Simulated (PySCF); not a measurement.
# Polarisability and C₆ of Rf⁶¹⁺ (rutherfordium, charge +61)

[Kr] 4d7, high-spin 4F determinant. All numbers are calculated (PySCF 2.14, the non-relativistic Hamiltonian (point nucleus), in an even-tempered Gaussian basis (17 s from 9.5 bohr⁻², ratio 2.5; 11 p from 12 bohr⁻², ratio 2.5; 8 d from 12 bohr⁻², ratio 2.5; 4 f from 56 bohr⁻², ratio 2.7; 3 g from 85 bohr⁻², ratio 2.7)). Coupled (time-dependent) response in atomic units; α is the mean over directions.

| method | mean α (bohr³) | C₆ (like pair) | S(−4) |
| --- | --- | --- | --- |
| UHF | 0.007807 | 0.0009650 | 4.575e-05 |
| PBE0 | 0.007847 | 0.0009628 | 4.821e-05 |

S(−4) is the Cauchy moment in α(ω) = α(0) + S(−4) ω² + …

Spin-orbit coupling is absent.

α(iu) at UHF:

```
u (hartree)  α(iu) (bohr³)
          0       0.007807
       2.00       0.007630
       4.00       0.007166
       8.00       0.005927
       12.0       0.004852
       16.0       0.004074
       20.0       0.003516
       30.0       0.002646
       40.0       0.002141
       60.0       0.001562
        100       0.001002
```

A single London oscillator, α(iu) = α/(1 + u²/ω²), gives C₆ = (3/4) ω α². Matching the computed C₆ needs ω = 4 × 0.0009650 / (3 × 0.007807²) = 21.1 hartree.

For an ion, C₆ is the dispersion term alone; charge-induced terms of lower order in 1/R come first.

A non-relativistic calculation at this Z misses sizeable relativistic shifts. Spin-orbit coupling is strong in this species (close to jj coupling), so the high-spin LS determinant is a model state, not a physical level.
